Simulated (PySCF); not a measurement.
# First hyperpolarisability: (Z)-3-methyl-2-hexene (SMILES CCC/C(=C\C)C)

Geometry:
| atom | x (Å) | y (Å) | z (Å) |
| --- | --- | --- | --- |
| C1 | -2.422 | -0.748 | 0.547 |
| C2 | -1.823 | 0.589 | 0.255 |
| C3 | -0.637 | 0.841 | -0.323 |
| C4 | -0.163 | 2.249 | -0.535 |
| C5 | 0.321 | -0.237 | -0.761 |
| C6 | 1.331 | -0.620 | 0.323 |
| C7 | 2.342 | -1.656 | -0.140 |
| H8 | -2.565 | -0.887 | 1.632 |
| H9 | -3.421 | -0.845 | 0.088 |
| H10 | -1.803 | -1.581 | 0.186 |
| H11 | -2.428 | 1.453 | 0.557 |
| H12 | -0.866 | 2.988 | -0.123 |
| H13 | -0.030 | 2.462 | -1.610 |
| H14 | 0.820 | 2.414 | -0.062 |
| H15 | -0.225 | -1.141 | -1.075 |
| H16 | 0.871 | 0.110 | -1.653 |
| H17 | 0.780 | -0.994 | 1.203 |
| H18 | 1.859 | 0.287 | 0.666 |
| H19 | 1.842 | -2.584 | -0.464 |
| H20 | 2.931 | -1.286 | -0.994 |
| H21 | 3.048 | -1.922 | 0.662 |

Theory: quadratic response CAM-B3LYP/aug-cc-pVDZ first hyperpolarisability, Taylor convention, gas phase (PySCF). Geometry: PBE0-D3(BJ)/def2-SVP.

Give β for the processes computed.

In 10⁻³⁰ esu, Taylor convention; the vector part is βᵢ = ⅓ Σⱼ (βᵢⱼⱼ + βⱼᵢⱼ + βⱼⱼᵢ); β∥ is 3/5 of the vector part along the dipole, the dipole points from − to +:
| process | λ (nm) | β vector norm | β∥ | β HRS | depolarisation ratio |
| --- | --- | --- | --- | --- | --- |
| static β(0;0,0) | ∞ | 0.36 | 0.12 | 0.18 | 3.17 |
| second harmonic β(−2ω;ω,ω) | 1907 | 0.38 | 0.13 | 0.19 | 3.20 |
| Pockels β(−ω;ω,0) | 1907 | 0.37 | 0.12 | – | – |
| second harmonic β(−2ω;ω,ω) | 1064 | 0.42 | 0.14 | 0.21 | 3.26 |
| Pockels β(−ω;ω,0) | 1064 | 0.38 | 0.13 | – | – |

Which lowest excitations, dipole and polarisabilities go with it?

S1 5.81 eV (f = 0.003); S2 6.32 eV (f = 0.010); S3 6.38 eV (f = 0.055); dipole 0.23 D; isotropic α 90.3 au static, 90.6 au at 1907 nm, 91.1 au at 1064 nm, 91.3 au at 953.5 nm, 93.6 au at 532 nm.

Run time: the PySCF run behind this (21 atoms in its input) took 83 s of wall time on one thread of Arm Neoverse V1, with a peak memory of 1.2 GiB. The host was shared, so the time is rough.
